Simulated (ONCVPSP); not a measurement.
## Ac (Z = 89): ONCV pseudisation with PBEsol, scalar-relativistic reference atom.

Ac (Z = 89), optimised norm-conserving Vanderbilt (ONCV), made with ONCVPSP 4.0.1 (PBEsol, scalar-relativistic). Core [Xe] 4f14 5d10, reference 6s2 6p6 6d1 7s1 7p1. Waves: 6s+7s: rc 2.15 bohr, ncon 4, nbas 8, qcut 5.4 1/bohr, 2 projectors; 6p+7p: rc 3.00 bohr, ncon 4, nbas 7, qcut 4 1/bohr, 2 projectors; 6d: rc 2.95 bohr, ncon 4, nbas 9, qcut 3.7 1/bohr, 2 projectors, debl 2.5 Ha; f scattering state at 0.32 Ha: rc 3.00 bohr, ncon 5, nbas 9, qcut 3.8 1/bohr, 2 projectors, debl 0.4 Ha. Local part: polynomial inside 1.75 bohr (lpopt 5, dvloc0 3 Ha). Core correction: Teter function fitted to the true core (icmod 2), fcfact 0.55.

All-electron outer shells of the reference configuration (PBEsol, scalar-relativistic, ld1.x):

| shell | level (eV) | outermost node (bohr) | outermost maximum (bohr) |
| --- | --- | --- | --- |
| 5d | -81.43 | 0.45 | 0.86 |
| 6s | -41.97 | 0.83 | 1.45 |
| 6p | -21.43 | 0.95 | 1.75 |
| 7s | -4.72 | 1.89 | 3.71 |
| 6d | -3.22 | 1.17 | 2.58 |
| 7p | -1.78 | 2.38 | 5.14 |

Question: Does the generator finish with these settings?

Answer: No. ONCVPSP 4.0.1 stopped with "ERROR pspot: first pseudo wave function has node, program will stop": the optimised pseudo-wave of the first projector has a node, so the radial equation cannot be inverted for a potential. It happened in the s channel.

Run time: the ONCVPSP run behind this lasted 0.25 s of wall time on one thread (processor not recorded).
